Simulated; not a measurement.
The numbers below are computed, except where a source is named.
Species: the tennessine anion Ts-. Configuration: [Rn] 5f14 6d10 7s2 7p6. Code: a radial shooting solver on a logarithmic mesh with Libxc functionals. Model: scalar-relativistic Kohn-Sham, PBE, spin-polarised, spherical densities, finite nucleus; Fermi nuclear charge, rms radius 6.13 fm (estimated from 0.836 A^(1/3) + 0.57 fm); hard spherical wall at 10 bohr.

Normalised radial functions P(r) = r R(r), r in bohr:

r	6d	7s	7p
0.0009554	0.0000	0.0764	0.0023
0.001544	0.0001	0.0885	0.0046
0.002475	0.0005	0.0938	0.0091
0.004	0.0015	0.0837	0.0178
0.006465	0.0050	0.0459	0.0330
0.01045	0.0159	-0.0259	0.0554
0.01688	0.0468	-0.1077	0.0770
0.02729	0.1191	-0.1155	0.0684
0.04409	0.2324	0.0353	-0.0083
0.07069	0.2647	0.1780	-0.1023
0.1142	-0.0222	-0.0531	-0.0215
0.1846	-0.3707	-0.2062	0.1442
0.2984	0.0997	0.2855	-0.0842
0.4822	0.5037	-0.0765	-0.1193
0.7793	-0.4726	-0.3919	0.2939
1.259	-1.0013	0.6148	-0.0471
2.019	-0.4886	0.7891	-0.5924
3.263	-0.0859	0.2553	-0.5453
5.273	-0.0046	0.0248	-0.2406
8.521	0.0000	0.0005	-0.0443

6d: eigenvalue -24.112 eV, 3 radial nodes at r = 0.112, 0.281, 0.645 bohr, <r> = 1.35 bohr, 90 % of the charge inside 1.97 bohr. 7s: eigenvalue -17.594 eV, 6 radial nodes at r = 0.00898, 0.0406, 0.107, 0.230, 0.462, 0.960 bohr, <r> = 1.88 bohr, 90 % of the charge inside 2.70 bohr. 7p: eigenvalue 0.165 eV, 5 radial nodes at r = 0.0425, 0.120, 0.266, 0.549, 1.22 bohr, <r> = 3.08 bohr, 90 % of the charge inside 4.74 bohr.

Timing: the calculation behind this took 0.34 s of wall time on one thread (processor not recorded).
